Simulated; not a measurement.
Program: an electronic-structure code.

input.yaml

```yaml
crystal:
  periodic: [false, false, false]
  atoms:
    - { symbol: C, position_ang: [-0.17318, -1.895563, 0.198129] }
    - { symbol: B, position_ang: [0.537461, -0.517261, 0.432693] }
    - { symbol: S, position_ang: [2.337835, -0.52233, 0.708542] }
    - { symbol: C, position_ang: [-0.346412, 0.794781, 0.375712] }
    - { symbol: C, position_ang: [-0.672473, 1.197871, -1.061292] }
    - { symbol: Cl, position_ang: [0.444632, 2.295273, 1.229301] }
    - { symbol: H, position_ang: [-0.974813, -1.834671, -0.548316] }
    - { symbol: H, position_ang: [0.51195, -2.69802, -0.090815] }
    - { symbol: H, position_ang: [-0.652091, -2.20209, 1.141175] }
    - { symbol: H, position_ang: [2.517795, 0.817028, 0.968511] }
    - { symbol: H, position_ang: [-1.26922, 0.656946, 0.949062] }
    - { symbol: H, position_ang: [0.23904, 1.414919, -1.625574] }
    - { symbol: H, position_ang: [-1.201282, 0.379369, -1.564021] }
    - { symbol: H, position_ang: [-1.312142, 2.08425, -1.084206] }
magnetization:
  spin_polarized: true
  initial_magnetization: 1
basis:
  gaussian: { orbitals: "6-31G" }
hamiltonian:
  xc: pbe0
neb:
  order_check: false
  images: 7
  f_tol: 0.5
  max_iterations: 8
  final_atoms:
    - { symbol: C, position_ang: [-0.25549211, -2.37467485, 1.44641081] }
    - { symbol: B, position_ang: [1.44376587, 0.46192366, -0.71405183] }
    - { symbol: S, position_ang: [2.92124376, -0.09274208, -1.16077453] }
    - { symbol: C, position_ang: [0.03821785, 0.97252161, -0.36076877] }
    - { symbol: C, position_ang: [-0.55755172, 1.96691572, -1.34727031] }
    - { symbol: Cl, position_ang: [0.19202266, 1.78633375, 1.3476397] }
    - { symbol: H, position_ang: [-1.14184131, -2.46413943, 0.81303505] }
    - { symbol: H, position_ang: [0.64584183, -2.42629759, 0.83068035] }
    - { symbol: H, position_ang: [-0.24579622, -3.19657169, 2.16544372] }
    - { symbol: H, position_ang: [-0.27791676, -1.42593909, 1.9883172] }
    - { symbol: H, position_ang: [-0.64366968, 0.13527829, -0.18085036] }
    - { symbol: H, position_ang: [0.09106378, 2.83618241, -1.478428] }
    - { symbol: H, position_ang: [-0.68750704, 1.48140915, -2.32155923] }
    - { symbol: H, position_ang: [-1.53528092, 2.31030214, -0.99892283] }
  initial_path:
    images:
      - { positions_ang: [[-0.17318, -1.895563, 0.198129], [0.537461, -0.517261, 0.432693], [2.337835, -0.52233, 0.708542], [-0.346412, 0.794781, 0.375712], [-0.672473, 1.197871, -1.061292], [0.444632, 2.295273, 1.229301], [-0.974813, -1.834671, -0.548316], [0.51195, -2.69802, -0.090815], [-0.652091, -2.20209, 1.141175], [2.517795, 0.817028, 0.968511], [-1.26922, 0.656946, 0.949062], [0.23904, 1.414919, -1.625574], [-1.201282, 0.379369, -1.564021], [-1.312142, 2.08425, -1.084206]] }
      - { positions_ang: [[-0.12895327, -1.9135449, 0.28406027], [0.53262031, -0.50852703, 0.36918093], [2.32851527, -0.46255053, 0.45033717], [-0.35215057, 0.79714267, 0.34080461], [-0.6441594, 1.26430112, -1.0807165], [0.37761694, 2.21343433, 1.28359576], [-0.94203314, -1.91920127, -0.45170922], [0.5833454, -2.68964094, 0.0386534], [-0.59429666, -2.12850206, 1.25960439], [2.31165905, 0.55377333, 0.97427398], [-1.31778694, 0.60954898, 0.85878212], [0.29104829, 1.52583376, -1.5804396], [-1.15202249, 0.48025207, -1.64534527], [-1.30630279, 2.14818246, -1.07218103]] }
      - { positions_ang: [[-0.08472655, -1.9315268, 0.36999155], [0.52777963, -0.49979306, 0.30566886], [2.31919554, -0.40277105, 0.19213233], [-0.35788913, 0.79950435, 0.30589722], [-0.61584581, 1.33073124, -1.100141], [0.31060189, 2.13159566, 1.33789052], [-0.90925327, -2.00373153, -0.35510244], [0.65474079, -2.68126188, 0.1681218], [-0.53650232, -2.05491412, 1.37803377], [2.1055231, 0.29051866, 0.98003696], [-1.36635389, 0.56215196, 0.76850224], [0.34305658, 1.63674852, -1.53530521], [-1.10276299, 0.58113513, -1.72666954], [-1.30046358, 2.21211493, -1.06015606]] }
      - { positions_ang: [[-0.04049982, -1.94950871, 0.45592282], [0.52293894, -0.49105909, 0.24215679], [2.30987581, -0.34299158, -0.0660725], [-0.3636277, 0.80186602, 0.27098982], [-0.58753221, 1.39716136, -1.11956549], [0.24358683, 2.04975699, 1.39218528], [-0.87647341, -2.0882618, -0.25849566], [0.72613619, -2.67288282, 0.2975902], [-0.47870798, -1.98132618, 1.49646316], [1.89938715, 0.02726399, 0.98579994], [-1.41492083, 0.51475494, 0.67822236], [0.39506487, 1.74766328, -1.49017081], [-1.05350348, 0.6820182, -1.80799381], [-1.29462438, 2.27604739, -1.0481311]] }
      - { positions_ang: [[0.0037269, -1.96749061, 0.54185409], [0.51809825, -0.48232512, 0.17864472], [2.30055608, -0.2832121, -0.32427733], [-0.36936627, 0.8042277, 0.23608243], [-0.55921861, 1.46359147, -1.13898999], [0.17657178, 1.96791832, 1.44648004], [-0.84369354, -2.17279206, -0.16188888], [0.79753159, -2.66450376, 0.4270586], [-0.42091364, -1.90773824, 1.61489254], [1.69325121, -0.23599068, 0.99156292], [-1.46348777, 0.46735792, 0.58794248], [0.44707317, 1.85857804, -1.44503642], [-1.00424397, 0.78290126, -1.88931808], [-1.28878517, 2.33997986, -1.03610613]] }
      - { positions_ang: [[-0.06107785, -2.06928667, 0.76799327], [0.74951516, -0.24626292, -0.04452942], [2.455728, -0.2355946, -0.53340163], [-0.26747024, 0.84630118, 0.08686963], [-0.55880189, 1.58942254, -1.19106007], [0.1804345, 1.92252218, 1.42176996], [-0.91823048, -2.2456289, 0.0818421], [0.75960915, -2.60495221, 0.52796404], [-0.37713428, -2.22994661, 1.75253034], [1.20045922, -0.53347778, 1.24075149], [-1.25853325, 0.38433801, 0.39574427], [0.35807082, 2.10297913, -1.45338431], [-0.92505974, 0.95752823, -1.99737837], [-1.35040911, 2.33256043, -1.0268103]] }
      - { positions_ang: [[-0.1258826, -2.17108273, 0.99413245], [0.98093206, -0.01020073, -0.26770356], [2.61089992, -0.18797709, -0.74252593], [-0.16557421, 0.88837465, -0.06234317], [-0.55838517, 1.7152536, -1.24313015], [0.18429722, 1.87712604, 1.39705987], [-0.99276743, -2.31846575, 0.32557309], [0.72168671, -2.54540067, 0.62886948], [-0.33335493, -2.55215497, 1.89016813], [0.70766722, -0.83096489, 1.48994006], [-1.05357872, 0.3013181, 0.20354606], [0.26906847, 2.34738022, -1.46173221], [-0.84587551, 1.13215521, -2.10543865], [-1.41203304, 2.325141, -1.01751448]] }
      - { positions_ang: [[-0.19068736, -2.27287879, 1.22027163], [1.21234897, 0.22586147, -0.49087769], [2.76607184, -0.14035959, -0.95165023], [-0.06367818, 0.93044813, -0.21155597], [-0.55796845, 1.84108466, -1.29520023], [0.18815994, 1.8317299, 1.37234978], [-1.06730437, -2.39130259, 0.56930407], [0.68376427, -2.48584913, 0.72977492], [-0.28957557, -2.87436333, 2.02780593], [0.21487523, -1.12845199, 1.73912863], [-0.8486242, 0.2182982, 0.01134785], [0.18006613, 2.59178132, -1.4700801], [-0.76669127, 1.30678218, -2.21349894], [-1.47365698, 2.31772157, -1.00821865]] }
      - { positions_ang: [[-0.25549211, -2.37467485, 1.44641081], [1.44376587, 0.46192366, -0.71405183], [2.92124376, -0.09274208, -1.16077453], [0.03821785, 0.97252161, -0.36076877], [-0.55755172, 1.96691572, -1.34727031], [0.19202266, 1.78633375, 1.3476397], [-1.14184131, -2.46413943, 0.81303505], [0.64584183, -2.42629759, 0.83068035], [-0.24579622, -3.19657169, 2.16544372], [-0.27791676, -1.42593909, 1.9883172], [-0.64366968, 0.13527829, -0.18085036], [0.09106378, 2.83618241, -1.478428], [-0.68750704, 1.48140915, -2.32155923], [-1.53528092, 2.31030214, -0.99892283]] }
```

Launched with:

```bash
$ dft run input.yaml --threads 1 --pin off --max-ram 2048MiB --backend cpu --events-out ev --progress --plain --runs-dir out
```

**Question.** What happens when this is run?

**Answer.** The input was rejected before any iteration.

```
Error: a molecule whose nuclei and cores have a total charge of 64 cannot have a net charge of 0 together with 1 unpaired electrons
```

Timing: the PBE0/6-31G path search behind this (14 atoms in its input) lasted 0.03 s of wall time on one thread of Arm Neoverse V1. The host was shared, and the program was a development build.
